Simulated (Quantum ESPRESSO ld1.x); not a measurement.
The numbers below are computed, except where a source is named.
Po, 84 electrons, occupied as [Hg] 6p4. Code: ld1.x of Quantum ESPRESSO 7.5. Model: scalar-relativistic Kohn-Sham, LDA (Slater exchange, Perdew-Zunger correlation), spin-polarised, spherical densities, point nucleus, Latter tail correction; open shells are filled with parallel spins first.

Normalised radial functions P(r) = r R(r), r in bohr:

| r | 5p down | 6s up | 6p down |
|---|---|---|---|
| 0.001773 | 0.0085 | 0.0570 | 0.0024 |
| 0.002404 | 0.0139 | 0.0678 | 0.0039 |
| 0.003284 | 0.0229 | 0.0787 | 0.0065 |
| 0.004486 | 0.0374 | 0.0877 | 0.0106 |
| 0.006128 | 0.0604 | 0.0917 | 0.0170 |
| 0.008306 | 0.0942 | 0.0864 | 0.0266 |
| 0.01135 | 0.1439 | 0.0661 | 0.0406 |
| 0.0155 | 0.2089 | 0.0261 | 0.0589 |
| 0.02118 | 0.2810 | -0.0331 | 0.0792 |
| 0.02893 | 0.3347 | -0.0986 | 0.0943 |
| 0.03921 | 0.3235 | -0.1386 | 0.0910 |
| 0.05357 | 0.1895 | -0.1127 | 0.0530 |
| 0.07318 | -0.0854 | 0.0031 | -0.0247 |
| 0.09998 | -0.3885 | 0.1526 | -0.1098 |
| 0.1355 | -0.4566 | 0.1893 | -0.1275 |
| 0.1851 | -0.0834 | 0.0092 | -0.0199 |
| 0.2529 | 0.5115 | -0.2421 | 0.1467 |
| 0.3455 | 0.6479 | -0.2126 | 0.1734 |
| 0.4682 | -0.0047 | 0.1520 | -0.0275 |
| 0.6397 | -0.9219 | 0.4231 | -0.2681 |
| 0.8739 | -1.2354 | 0.1611 | -0.2376 |
| 1.194 | -0.8494 | -0.4322 | 0.1003 |
| 1.618 | -0.3495 | -0.7980 | 0.4687 |
| 2.21 | -0.0797 | -0.7270 | 0.6365 |
| 3.02 | -0.0092 | -0.4119 | 0.5618 |
| 4.125 | -0.0004 | -0.1500 | 0.3816 |
| 5.591 | 0.0000 | -0.0354 | 0.2060 |
| 7.638 | 0.0000 | -0.0043 | 0.0771 |
| 10.44 | 0.0000 | -0.0002 | 0.0176 |

5p down: eigenvalue -107.14 eV, 3 radial nodes at r = 0.0672, 0.193, 0.467 bohr, <r> = 0.920 bohr, 90 % of the charge inside 1.32 bohr. 6s up: eigenvalue -18.335 eV, 5 radial nodes at r = 0.0180, 0.0727, 0.187, 0.419, 0.956 bohr, <r> = 2.05 bohr, 90 % of the charge inside 2.98 bohr. 6p down: eigenvalue -6.285 eV, 4 radial nodes at r = 0.0671, 0.192, 0.454, 1.11 bohr, <r> = 3.01 bohr, 90 % of the charge inside 4.72 bohr.

The run behind this took 1 s on one thread (processor not recorded).
